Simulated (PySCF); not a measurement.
Cl2Ga (SMILES [Cl][Ga][Cl]), doublet, at a GFN2-xTB geometry (such geometries of metal compounds can be far from the true shape) (the spin is typed, not shown lowest).

Input for PySCF:
```python
from pyscf import gto, scf, dft

mol = gto.Mole()
mol.atom = '''
    Ga    0.38659548   -0.00516054    0.41651763
    Cl    1.00868342    0.30405887   -1.63943998
    Cl   -1.71365165   -0.29464847    0.87990784
'''
mol.basis = 'aug-cc-pvdz'
mol.spin = 1
mol.verbose = 4
mol.build()

mf = dft.UKS(mol)
mf.xc = 'r2scan'
mf = mf.density_fit(auxbasis='def2-universal-jkfit')
mf.kernel()
mf.analyze()
```

Problem. What total energy does PySCF with DF-R2SCAN/aug-cc-pVDZ give?

Solution. -2845.2447 Eh

Problem. Give the <S^2> at the level DF-R2SCAN/aug-cc-pVDZ.

Solution. 0.754

These values belong to the state on which the SCF converged, which isn't shown to be the lowest.
